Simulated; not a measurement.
Excited configurations of the lawrencium ion Lr75+: one electron is placed in a higher orbital outside [Ar] 3d9. The ground configuration is [Ar] 3d10. Calculated with a radial shooting solver on a logarithmic mesh with Libxc functionals: Dirac Kohn-Sham, PBE, spin-unpolarised, spherical densities, finite nucleus; open shells are shared between the two j in proportion to 2j + 1; Fermi nuclear charge, rms radius 5.95 fm (estimated from 0.836 A^(1/3) + 0.57 fm). Excitation = E - E(ground); binding = E(ion) - E, where the ion is the core of charge +76; n* = 76/sqrt(2 binding) in atomic units. These energies are relativistic, and a one-electron ion of charge +76 with no core already has n* below n in this formula (Dirac formula, point nucleus, mean over j: 4s 3.862, 4p 3.921, 5f 4.979, 6f 5.975, 7s 6.849). The quantum defect is therefore taken as that value minus n*, so that it holds no relativistic shift of the bare ion. Eigenvalue and <r> are those of j = l + 1/2.

| outer orbital | excitation (eV) | binding (eV) | n* | quantum defect | eigenvalue (eV) | <r> (bohr) |
|---|---|---|---|---|---|---|
| 4s | 3523.0 | 6538.5 | 3.467 | 0.395 | -6490.0 | 0.2372 |
| 4p | 4111.3 | 5950.1 | 3.634 | 0.286 | -5695.0 | 0.2576 |
| 6f | 7808.4 | 2253.0 | 5.906 | 0.069 | -2231.2 | 0.6096 |
| 7s | 8175.2 | 1886.2 | 6.455 | 0.394 | -1875.1 | 0.8218 |

Estimate the row for 5f.

Answer. excitation (eV) 6808.8; binding (eV) 3252.6; n* 4.915; quantum defect 0.064; eigenvalue (eV) -3217.5; <r> (bohr) 0.3976. The Delta-SCF ionisation energy is 10061.4 eV (NIST Atomic Spectra Database: 9920 eV, theoretical). Self-interaction in the functional shifts the binding energies and quantum defects, so they are the method's values and not measured ones. Spin polarisation and multiplet splitting are left out, so open shells lie too high by an amount that depends on their filling. Sharing an open shell by 2j + 1 raises it above the true ground level by a part of the spin-orbit splitting, which enters the differences from NIST.

Beside tabulated values, note that spin-unpolarised runs miss the spin-polarisation part of the exchange energy of open shells.

Time and hardware: 7 timed runs behind this needed 0.06 to 0.08 s of wall time each (median 0.06 s), on one thread (processor not recorded).
